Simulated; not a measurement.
Computed with an electronic-structure code on PBE0-D4/def2-TZVP structures; ΔE is electronic, products minus reactants. CBS: MP2 limit from def2 TZ/QZ plus the TZ coupled-cluster correction, frozen cores. This one scheme is used for every species. Functionals use def2-TZVPP. Each species was taken in one conformer, which may not be the lowest.

`[SiH3]CC([SiH3])Cl` + HCl → `[SiH3]C(Cl)Cl` + `C[SiH3]`  (substitution at a C–C bond)

`[SiH3]CC([SiH3])Cl`:

```xyz
14

Si    1.491    0.166   -1.236
C    -0.145    0.905   -0.650
C    -1.085   -0.077    0.016
Si   -0.493   -0.816    1.655
Cl   -2.666    0.724    0.392
H     1.242   -1.106   -1.967
H     2.147    1.134   -2.153
H     2.404   -0.110   -0.097
H     0.076    1.739    0.024
H    -0.632    1.341   -1.530
H    -1.343   -0.884   -0.675
H    -0.155    0.295    2.580
H     0.721   -1.645    1.415
H    -1.562   -1.668    2.226
```

HCl:

Z-matrix (Å, degrees):
```
Cl
H 1 1.279
```

`[SiH3]C(Cl)Cl`:

Z-matrix (Å, degrees):
```
Si
C 1 1.897
H 1 1.484 2 108.3
H 1 1.484 2 108.3 3 119.6
H 1 1.480 2 107.7 3 -120.2
Cl 2 1.776 1 109.4 3 -178.5
Cl 2 1.776 1 109.4 3 59.0
H 2 1.088 1 113.4 3 -59.7
```

`C[SiH3]`:

Z-matrix (Å, degrees):
```
C
Si 1 1.871
H 1 1.092 2 110.8
H 1 1.092 2 110.8 3 -120.0
H 1 1.092 2 110.8 3 120.0
H 2 1.488 1 110.7 3 -179.9
H 2 1.488 1 110.7 3 -59.9
H 2 1.488 1 110.7 3 60.1
```

```
       level  ΔE (kJ/mol)
      PBE-D4         22.6
HF/CBS(def2)         19.0
```

Question: What does CCSD(T)/CBS give? (Estimate.)

Answer: the program gave: +28.3 kJ/mol. The listed levels differ from it by -5.7, -9.3 kJ/mol.

Largest T1 diagnostic among the species: 0.011.

The D4 term adds +10.2 kJ/mol with B3LYP and +6.2 kJ/mol with PBE0; it sums over pairs of atoms, weighted by their polarisabilities, and B3LYP, whose exchange is more repulsive, gets the larger term. From PBE to PBE0 (25 % exact exchange), in def2-TZVPP and without D4, ΔE moves by +4.8 kJ/mol.

B3LYP here is the variant with VWN-RPA as its local correlation; programs differ in this.

CCSD(T)/CBS has its own doubt, a few kJ/mol and more with outer-core shells, so smaller differences from it don't rank the levels.

Wall times of runs on species here (2 to 14 atoms): PBE0-D4/def2-TZVPP single point (4 runs), 0.2 to 2.6 s each on 2 to 4 threads, plus one NVIDIA H100 GPU for one of the runs; PBE-D4/def2-TZVPP single point (4 runs), 0.25 to 2.2 s each on 2 to 4 threads, plus one NVIDIA H100 GPU for one of the runs; PBE0-D4/def2-TZVP relaxation (4 runs), 0.65 to 20 s each on 2 to 4 threads, plus one NVIDIA H100 GPU for one of the runs; PBE0-D4/def2-TZVP vibrational analysis (3 runs), 1.5 to 85 s each on 2 to 4 threads. They ran on various AMD EPYC, Arm Neoverse and Intel Xeon processors (where recorded). Some hosts and some GPUs were shared, so the times are rough. The program was a development build.
